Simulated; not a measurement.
Isolated molecules relaxed with PBE0-D4/def2-TZVP; ΔE leaves out vibrations. CBS: MP2 limit from def2 TZ/QZ plus the TZ coupled-cluster correction, frozen cores. This one scheme is used for every species. Functionals use def2-TZVPP. B3LYP here is the variant with VWN-RPA as its local correlation; programs differ in this. One conformer a species, not always the lowest.

Reaction (formal exchange of groups at a C–Si bond): `N=C(O)[SiH2][SiH3]` + `[CH3][AlH2]` → `[CH3][AlH][C](=N)O` + `[SiH3][SiH3]`

| level | ΔE (kJ/mol) | difference from CCSD(T)/CBS |
| --- | --- | --- |
| PBE-D4 | -12.0 | 1.6 |
| r2SCAN-D4 | -12.5 | 1.1 |
| PBE0-D4 | -11.2 | 2.4 |
| B3LYP-D4 | -12.0 | 1.6 |
| ωB97X-V | -12.1 | 1.5 |
| ωB97M-V | -13.2 | 0.4 |
| B2PLYP | -14.4 | -0.8 |
| PBE | -14.0 | -0.4 |
| r2SCAN | -13.1 | 0.5 |
| PBE0 | -13.0 | 0.6 |
| B3LYP | -15.2 | -1.6 |
| HF/def2-TZVPP | -11.7 | 1.9 |
| MP2/def2-TZVPP | -12.8 | 0.8 |
| SCS-MP2/def2-TZVPP | -12.7 | 0.9 |
| CCSD/def2-TZVPP | -13.9 | -0.3 |
| CCSD(T)/def2-TZVPP | -13.9 | -0.3 |
| HF/def2-QZVPP | -11.8 | 1.8 |
| MP2/def2-QZVPP | -12.6 | 1.0 |
| SCS-MP2/def2-QZVPP | -12.6 | 1.0 |
| HF/CBS(def2) | -11.8 | 1.8 |
| MP2/CBS(def2) | -12.4 | 1.2 |
| CCSD/CBS(def2) | -13.6 | 0.0 |
| CCSD(T)/CBS | -13.6 | 0 |

Largest T1 diagnostic among the species: 0.015.

The D4 term adds +3.2 kJ/mol with B3LYP and +1.8 kJ/mol with PBE0; it sums over pairs of atoms, weighted by their polarisabilities, and B3LYP, whose exchange is more repulsive, gets the larger term.

CCSD(T)/CBS has its own doubt, a few kJ/mol and more with outer-core shells, so smaller differences from it don't rank the levels.

Wall times of runs on species here (7 to 12 atoms): PBE-D4/def2-TZVPP single point (4 runs), 1.2 to 2.8 s each on 2 to 4 threads; B97M-V/def2-TZVPP single point (2 runs), 4.1 to 4.2 s each on 2 threads; PBE0-D4/def2-TZVP relaxation (4 runs), 4.3 to 50 s each on 2 to 4 threads; CCSD(T)/def2-QZVPP single point, 6.2 min on 2 threads. They ran on Arm Neoverse V2 or Intel Xeon Platinum 8488C (where recorded). Some hosts were shared, so the times are rough. The program was a development build.
